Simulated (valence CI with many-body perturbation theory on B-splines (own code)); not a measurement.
# No97+: what each term of the Hamiltonian does

Computed by valence CI with perturbative core correlation (CI+MBPT): three valence electrons over a frozen Dirac-Fock core [He], radial functions for each j: 11 s, 11 p, 9 d, 7 f, 5 g, 2 h, 1 i, with the one-electron correlation potential Σ1 (screened to all orders), the two-electron term Σ2, the three-electron term Σ3, Breit, model QED; selected single and double excitations, second order for the rest (own B-spline code, finite nucleus).

The last digits are not significant, and no measured levels were compared; by estimate large intervals hold to a few tenths of a per cent, small ones and those within an open d or f shell to about a per cent.

Each rung adds one term. CI alone is the Dirac-Coulomb CI over the frozen core; QED comes last and gives the full result, which names the levels. Energies are above (2s^2 2p1/2) J=1/2 on the same rung, in Ry.

Levels are named by their leading jj configuration (3d3/2^4 stands for four electrons in 3d with j = 3/2), which in mixed levels can hold well under half, so a name can repeat and another be missing. Letters in brackets count levels of one name in rising energy.

```
                     Level  CI alone     Σ1     Σ2     Σ3  Breit    QED    Full
        (2s 2p1/2^2) J=1/2      35.0  -0.05  -0.03   0.00  +5.12  -4.30    35.7
        (2s^2 2p3/2) J=3/2     511.9  +0.05  -0.01  -0.01  -5.92  -0.03   506.0
(2s 2p1/2 2p3/2) J=3/2 [a]     536.7   0.00  -0.01   0.00  -1.55  -4.26   530.9
    (2s 2p1/2 2p3/2) J=5/2     542.2   0.00  -0.02  -0.01  -3.99  -4.26   533.9
(2s 2p1/2 2p3/2) J=3/2 [b]     550.1   0.00  -0.03  -0.01  -2.56  -4.27   543.2
    (2s 2p1/2 2p3/2) J=1/2     549.2   0.00  -0.04  -0.01  -1.46  -4.27   543.4
     (2p1/2^2 2p3/2) J=3/2     585.0  -0.05  -0.07  -0.01  +2.94  -8.49   579.3
        (2s 2p3/2^2) J=5/2    1051.6  +0.05  -0.02  -0.01  -8.82  -4.23  1038.6
        (2s 2p3/2^2) J=1/2    1062.3  +0.05  -0.02  -0.01  -6.50  -4.24  1051.5
        (2s 2p3/2^2) J=3/2    1063.6  +0.05  -0.03  -0.01  -7.75  -4.24  1051.6
     (2p1/2 2p3/2^2) J=3/2    1091.2   0.00  -0.05  -0.01  -3.47  -8.55  1079.1
     (2p1/2 2p3/2^2) J=5/2    1094.5   0.00  -0.05  -0.01  -5.54  -8.55  1080.3
     (2p1/2 2p3/2^2) J=1/2    1099.0   0.00  -0.04  -0.01  -2.82  -8.56  1087.6
           (2p3/2^3) J=3/2    1608.9  +0.05  -0.03  -0.01  -9.24  -8.54  1591.1
           (2s^2 3s) J=1/2    1747.8  +0.07  -0.01  -0.01  -7.00  +0.51  1741.4
        (2s^2 3p1/2) J=1/2    1758.9  +0.05  -0.01  -0.01  -5.77  -0.82  1752.4
   (2s 2p1/2 3s) J=1/2 [a]    1771.3  +0.02  -0.01  -0.01  -2.78  -3.69  1764.8
       (2s 2p1/2 3s) J=3/2    1775.2  +0.01  -0.02  -0.01  -4.19  -3.70  1767.3
   (2s 2p1/2 3s) J=1/2 [b]    1779.0  +0.01  -0.01  -0.01  -3.48  -3.70  1771.8
(2s 2p1/2 3p1/2) J=1/2 [a]    1780.5   0.00  -0.01  -0.01  -1.56  -5.00  1773.9
    (2s 2p1/2 3p1/2) J=3/2    1784.5   0.00  -0.02  -0.01  -3.22  -4.99  1776.2
(2s 2p1/2 3p1/2) J=1/2 [b]    1790.1   0.00  -0.03  -0.01  -1.96  -4.98  1783.1
        (2p1/2^2 3s) J=1/2    1812.1  -0.04  -0.05  -0.01  +2.12  -7.93  1806.2
     (2p1/2^2 3p1/2) J=1/2    1820.3  -0.05  -0.06  -0.01  +3.26  -9.20  1814.3
        (2s^2 3p3/2) J=3/2    1910.1  +0.07  -0.01  -0.01  -7.47  -0.70  1901.9
        (2s^2 3d3/2) J=3/2    1916.7  +0.07  -0.01  -0.01  -7.91  -0.95  1907.9
(2s 2p1/2 3p3/2) J=3/2 [a]    1933.3  +0.01  -0.01  -0.01  -3.10  -4.94  1925.3
    (2s 2p1/2 3p3/2) J=5/2    1937.6  +0.01  -0.02  -0.01  -4.73  -4.91  1927.9
(2s 2p1/2 3p3/2) J=3/2 [b]    1938.0  +0.01  -0.02  -0.01  -4.37  -4.93  1928.7
    (2s 2p1/2 3p3/2) J=1/2    1938.1  +0.01  -0.03  -0.01  -4.15  -4.94  1929.0
(2s 2p1/2 3d3/2) J=3/2 [a]    1938.7  +0.02  -0.01  -0.01  -3.21  -5.18  1930.3
```

The middle columns are the shifts that each term adds.

Question: How does the ionisation energy move along the ladder, and which term matters most?

Answer: CI alone 41312, + Σ1 41313, + Σ2 41313, + Σ3 41313, + Breit 41202, + QED 41189 eV. The largest step is Breit, -111 eV. NIST lists 41200 ± 400 eV (theoretical).

Time and hardware: the run behind this needed 99 s of wall time on one thread of Arm Neoverse V2. The host was shared with other jobs, which can slow a run.
